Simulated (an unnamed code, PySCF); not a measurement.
Gas-phase reaction in SMILES: FC1=C(F)OC1 [3,4-difluoro-2H-oxete] + 7 [H][H] (H2) → 3 C (CH4) + 2 F (HF) + O (H2O)
Each molecule is optimised on its own at B3LYP-D3(BJ)/def2-TZVP (unnamed code), one conformer each, not searched for the lowest. Frequencies are from the unnamed code or PySCF.

Quantity: energy of full hydrogenation (0 K, with B3LYP-D3(BJ) harmonic zero-point energies), in kcal/mol. Valence correlation only, unless marked. Spin-orbit coupling is left out. No relativistic terms. Basis-set limits of correlation are two-point, X^-3; Hartree-Fock from the larger set. The bracket is a focal-point correction in the basis named.

```csv
level,program,energy of full hydrogenation (kcal/mol)
revPBE-D3(BJ)/def2-TZVPD,unnamed code + dftd3,-147.4
TPSSh/def2-TZVPD,PySCF,-143.2
wB97X-V/def2-TZVPD,unnamed code,-158.7
B2PLYP-D3(BJ)/def2-TZVPD,unnamed code + dftd3,-159.4
```

Problem. Estimate the value at RI-MP2/CBS(aug-cc-pVTZ,aug-cc-pVQZ)+[CCSD(T)-MP2]/aug-cc-pVTZ as computed with the unnamed code.

Solution. -165.1 kcal/mol
